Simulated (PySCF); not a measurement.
**Two-component Hartree-Fock for Hs(91+) (hassium, charge +91)**

Start: [Ne] 3s2 3p5; 3p1/2 filled at m_j = -1/2, +1/2; 3p3/2 filled at m_j = -1/2, +1/2, +3/2. Calculated with PySCF 2.14 in an uncontracted even-tempered set (17 s from 43 bohr⁻², ratio 2.4; 15 p from 55 bohr⁻², ratio 2.4; 4 d from 190 bohr⁻², ratio 2.6; 4 f from 280 bohr⁻², ratio 2.6): generalised Hartree-Fock with the X2C-1e Hamiltonian and a Gaussian nucleus; one run each with spin-orbit coupling (SO) switched off, then screened by Boettger's factors.

```tsv
spinor shell	electrons	ε, spin-free (eV)	ε, screened SO (eV)	weight of nominal j (screened SO)	rms radius, screened SO (bohr)
1s1/2	2	-183608.9	-183372.0	1.000	0.0116
2s1/2	2	-43996.0	-43919.5	1.000	0.0471
2p1/2	2	-36093.4	-42953.9	1.000	0.0387
3s1/2	2	-17258.7	-17235.1	1.000	0.117
3p1/2	2	-15019.0	-16854.0	1.000	0.109
3p3/2	3	-15019.0	-14431.5	1.000	0.128
```

Question: Where does 2p3/2 lie, and what is the 2p spin-orbit splitting (screened SO)?

Answer: At -34006.8 eV, 8947.1 eV above 2p1/2.

```tsv
quantity	spin-free	screened SO
E (hartree)	-30782.14234	-31065.35574
M_J	3/2	3/2
⟨J²⟩	3.750	3.750
⟨L²⟩	2.000	2.290
⟨S²⟩	0.750	1.041
```

Each row is a mean over spinors that exchange with the open shell spreads, by up to 44.874 eV (3s1/2).

Breit and QED terms are absent; they matter most for the inner s and p1/2 levels.

Densities and radii are taken from the X2C orbitals without a picture-change correction, which distorts them close to the nucleus.

Without spin-orbit coupling the j labels of p, d and f shells carry no meaning; the spin-free column gives the mean over the occupied spinors of each nl shell.

Of two timed runs behind this, the shorter took 4.6 s of wall time and the longer 4.7 s, on one thread of Arm Neoverse V1. The hosts were shared with other jobs. Work shared with other runs, such as the integrals, isn't counted.
